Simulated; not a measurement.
## Worked example: the barrier

An elementary step of C3H8BCl, closed shell (C₃H₈BCl ([CH3][CH2][B]([CH3])[Cl]) → CH₂BCl ([CH2][B][Cl]) + C₂H₆ (CC); bonds formed: C2–H5; bonds broken: B1–C2, C4–H5). “Start” is the structure reached by relaxing down from the saddle towards the reactants; PBE0-D4/def2-TZVP structures. The saddle:

| atom | x (Å) | y (Å) | z (Å) |
| --- | --- | --- | --- |
| B1 | -0.1259 | 1.1231 | 0.1027 |
| C2 | 0.5602 | -0.5013 | 0.1659 |
| C3 | -0.3084 | -1.6499 | 0.6440 |
| C4 | 0.0921 | 1.8622 | -1.1069 |
| H5 | -0.3309 | 0.1550 | -0.6928 |
| Cl6 | -1.0773 | 1.5064 | 1.5488 |
| H7 | 1.2545 | -0.1912 | 0.9537 |
| H8 | 1.1801 | -0.7655 | -0.6952 |
| H9 | -0.9878 | -1.9952 | -0.1390 |
| H10 | -0.9100 | -1.3467 | 1.5016 |
| H11 | 0.3117 | -2.4960 | 0.9453 |
| H12 | 0.6709 | 1.4539 | -1.9306 |
| H13 | -0.3293 | 2.8451 | -1.2976 |

Computed with an electronic-structure code (basis: def2-TZVPP and def2-QZVPP); correlated methods freeze the cores.

Energies in eV:

| quantity | saddle | start |
| --- | --- | --- |
| Hartree–Fock, triple zeta (X = 3) | -16392.94386 | -16396.80158 |
| Hartree–Fock, quadruple zeta (X = 4) | -16393.47596 | -16397.32613 |
| MP2 correlation, X = 3 | -23.15055 | -22.29973 |
| MP2 correlation, X = 4 | -24.75465 | -23.90143 |
| CCSD(T) correlation, X = 3 | -25.66687 | -24.87938 |

Task: Work out the barrier at the basis limit: extrapolate Hartree–Fock as E(X) = E∞ + A exp(−7.88 √X) and the MP2 correlation as E(X) = E∞ + B X^−2.97 (the exponents that Neese and Valeev fitted for def2-TZVPP and QZVPP), then add CCSD(T) − MP2 in triple zeta.

Result: Each step is linear, so take the differences first (saddle − start): Hartree–Fock 3.85772 (X = 3) and 3.85017 (X = 4); MP2 correlation -0.85082 and -0.85322; CCSD(T) correlation -0.78749.
Two points give E∞ = E(4) + w [E(4) − E(3)], with w = 1/(exp(7.88 (2 − √3)) − 1) = 0.1377 for Hartree–Fock and w = 1/((4/3)^2.97 − 1) = 0.7407 for the correlation.
Hartree–Fock: 3.85017 + 0.1377 × (-0.00755) = 3.8491 eV.
MP2 correlation: -0.85322 + 0.7407 × (-0.00240) = -0.8550 eV.
CCSD(T) − MP2: -0.78749 − (-0.85082) = 0.0633 eV.
Sum: 3.8491 + (-0.8550) + 0.0633 = 3.0574 eV, or 70.51 kcal/mol. Plain CCSD(T) in triple zeta gives 3.0702 eV, so the larger basis shifts the result by -0.0128 eV.

No T1 diagnostic of these runs exceeds 0.011. The restricted Hartree–Fock reference is unstable towards an unrestricted one at one or more of these structures.

Labels in which every atom is bracketed show which atoms are joined, not bond orders.

For scale, one of the runs: CCSD(T)/def2-TZVPP, 278 basis functions, launched by `dft run in.yaml --threads 8 --pin off --events-out ev --progress --plain --max-ram 19148MiB`. The run took 36 s on 8 CPU threads of an AMD EPYC 9R45 (shared host), with 7.9 GiB of host memory at its peak.
